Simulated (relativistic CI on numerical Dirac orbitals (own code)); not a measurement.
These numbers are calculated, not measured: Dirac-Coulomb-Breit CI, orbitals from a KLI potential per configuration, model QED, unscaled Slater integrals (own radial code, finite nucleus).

The strongest absorption lines from the ground level of an ion, among the configurations computed and to levels below about 3370 eV (vacuum wavelength in nm, gf): 0.99008 (0.0039), 0.99417 (0.0042), 1.3469 (1.6), 1.3726 (0.012), 1.3772 (1.7), 1.4191 (0.013), 1.4577 (0.002), 1.4652 (0.42).

(1) Which ion is it?
A. Lr⁸¹⁺
B. Ds⁸⁶⁺
C. Lr⁷⁹⁺
D. Ts⁹³⁺

## Answers

(1) C. Lr⁷⁹⁺ has 24 electrons and the ground level 3s2 3p6 3d6 3F_4; the strongest line goes to 3s2 3p5 3d7 3F°_4. The pattern of lines fixes the number of electrons, and along that sequence the line energies rise steadily with the charge (about as its square where n changes within one kind of shell, about linearly where n is kept but much faster in heavy ions where fine structure, which grows about as Z⁴, sets the gap, and irregularly where shells cross), which fixes Z. Configurations outside the model, such as inner-shell arrays, can give stronger lines. At this charge energies of transitions that change n are usually good to better than 1 %, and those within a shell (Δn = 0) to a few per cent.

LS names give the leading component of a level, which can be under half, so a name can repeat, a term be missing and a line seem to break the LS rules.

The calculation behind this took 1.7 s on one thread (processor not recorded).
